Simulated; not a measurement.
The numbers below are computed, except where a source is named.
Exchange energies: the exact (Fock) value of the Kohn-Sham orbitals and density-functional approximations, in hartree. Species: Og [Rn] 5f14 6d10 7s2 7p6; Ag+ [Kr] 4d10; Rf2+ [Rn] 5f14 7s2. Level of theory: non-relativistic Kohn-Sham, PBE, spin-polarised, spherical densities, point nucleus (a radial shooting solver on a logarithmic mesh with Libxc functionals). Every spin shell is full or empty, so the densities are truly spherical. Functionals are evaluated on that one density, not self-consistently.

| functional | Og | Ag+ | Rf2+ |
|---|---|---|---|
| exact | -645.760 | -143.764 | -527.453 |
| LDA | -624.95 | -136.63 | -509.80 |
| SOGGA | -635.59 | -140.44 | -519.05 |
| G96 | -648.64 | -144.28 | -530.09 |
| EV93 | -641.66 | -143.43 | -524.58 |
| APBE | -646.63 | -144.25 | -528.61 |
| TPSS | -642.28 | -143.42 | -525.00 |
| r2SCAN | -643.82 | -143.66 | -526.27 |
| MS2 | -641.14 | -142.97 | -523.98 |
| MVS | -645.62 | -143.89 | -527.65 |

Timing: 3 timed runs behind this took 0.19 to 0.35 s of wall time each, on one thread (processor not recorded).
